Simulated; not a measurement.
These are the eigenvalues of the occupied orbitals of an atom or ion with whole-number occupations (hartree). Calculated with a radial shooting solver on a logarithmic mesh with Libxc functionals: Dirac Kohn-Sham, PBE, spin-unpolarised, spherical densities, point nucleus.

1s1/2: -5655.437
2s1/2: -1106.057
2p1/2: -1069.328
2p3/2: -817.7325
3s1/2: -289.9611
3p1/2: -273.4709
3p3/2: -213.7926
3d3/2: -189.3021
3d5/2: -178.1518
4s1/2: -79.70196
4p1/2: -72.07428
4p3/2: -55.65802
4d3/2: -44.06367
4d5/2: -41.21246
4f5/2: -25.93690
4f7/2: -25.13100
5s1/2: -19.89232
5p1/2: -16.70472
5p3/2: -12.34020
5d3/2: -7.78508
5d5/2: -7.14634
6s1/2: -4.14998
6p1/2: -3.15994
6p3/2: -2.42335
5f5/2: -2.06484
5f7/2: -1.96212

Which element is it, and in what charge state? The configuration may be excited. Open shells, if any, are shared by 2j + 1.

Answer. Z = 103, lawrencium, charge +4: Lr4+ in [Rn] 5f13. The list shows which subshells hold electrons but not how many an open one holds; the 1s level, -5655.4 hartree, gives Z - s = 106.4 by -(Z - s)^2/2, which with screening and relativity narrows Z to a few neighbours, and the depths of the outer levels then fix element, charge and occupations together.

Run time: the run behind this took 0.29 s on one thread (processor not recorded).
